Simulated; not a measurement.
Species: Cs3+. Configuration: [Kr] 4d10 5s2 5p3 4f1 (not the ground configuration).

Calculated with a radial shooting solver on a logarithmic mesh with Libxc functionals: Dirac Kohn-Sham, PBE, spin-unpolarised, spherical densities, point nucleus; open shells fill j = l - 1/2 first.

Energy parts (eV):
part                      energy
total                 -211903.08
kinetic                225679.71
electron-nucleus      -513902.79
Hartree                 81541.06
exchange-correlation    -5221.07

Orbitals (lengths in bohr, moments of r in powers of bohr):
orbital  occ.  eigenvalue (eV)   <1/r>  small-component weight
1s1/2       2        -35800.68   59.41                4.12e-02
2s1/2       2        -5637.070   13.92                8.87e-03
2p1/2       2        -5304.732   13.90                8.90e-03
2p3/2       4        -4952.408   12.73                8.41e-03
3s1/2       2        -1193.183   4.991                2.66e-03
3p1/2       2        -1054.404   4.902                2.61e-03
3p3/2       4        -986.8567   4.612                2.47e-03
3d3/2       4        -743.1519   4.471                2.35e-03
3d5/2       6        -728.8066   4.397                2.31e-03
4s1/2       2        -246.8615   2.032                7.87e-04
4p1/2       2        -197.1022   1.925                7.23e-04
4p3/2       4        -183.3723   1.831                6.81e-04
4d3/2       4        -102.5314   1.595                5.39e-04
4d5/2       6        -100.2583   1.572                5.27e-04
4f5/2       1         -17.2461  0.8321                1.72e-04
4f7/2       0         -17.1292  0.8237                1.69e-04
5s1/2       2         -53.0862  0.7812                1.65e-04
5p1/2       2         -40.2201  0.6897                1.32e-04
5p3/2       1         -38.2928  0.6611                1.23e-04
5d3/2       0         -21.1842  0.4812                6.97e-05
5d5/2       0         -20.9736  0.4763                6.86e-05
6s1/2       0         -18.9998  0.3510                4.49e-05
6p1/2       0         -15.3578  0.3097                3.67e-05
6p3/2       0         -14.9072  0.3012                3.53e-05

The highest occupied level is 4f5/2 at -17.246 eV. The configuration is held as typed, so some empty levels lie below it. The density falls to 0.001 e/bohr^3 at r = 3.67 bohr.

Cost: the calculation behind this needed 0.23 s (wall time) on one thread of Arm Neoverse N1. The host was shared with other jobs.
